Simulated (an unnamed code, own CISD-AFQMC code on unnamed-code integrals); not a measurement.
C5H4, SMILES `C#CCC#C` (charge 0, multiplicity 1).

Cartesian coordinates (Å):
```xyz
9

C      2.1648     0.6895    -0.6229
C      1.2070     0.0343    -0.3242
C      0.0513    -0.7753     0.0419
C     -1.2067    -0.0392     0.0115
C     -2.2471     0.5550    -0.0100
H      3.0134     1.2737    -0.8892
H      0.2035    -1.1889     1.0454
H     -0.0168    -1.6346    -0.6351
H     -3.1694     1.0853    -0.0298
```
Charge 0, spin multiplicity 1.

Frozen-core correlation energies in cc-pVDZ at a geometry from PBE0-D3(BJ)/def2-TZVP, on an HF energy of -191.54354 Ha (<S^2> = 0.00). Wave-function levels are from the unnamed code, the walk from an own CISD-AFQMC code on the unnamed code integrals (time step 0.005/Ha, trial state from CCSD amplitudes, largest double 0.05).

```tsv
level	correlation energy (mHa)
MP2	-633.0
CCSD	-667.0
CCSD(T)	-695.1
```

Task: What correlation energy does phaseless AFQMC give, and where does it lie among these levels?

Result: -697.7 ± 0.5 mHa (one standard error). AFQMC minus each level: MP2 -64.7 mHa, CCSD -30.7 mHa, CCSD(T) -2.6 mHa.
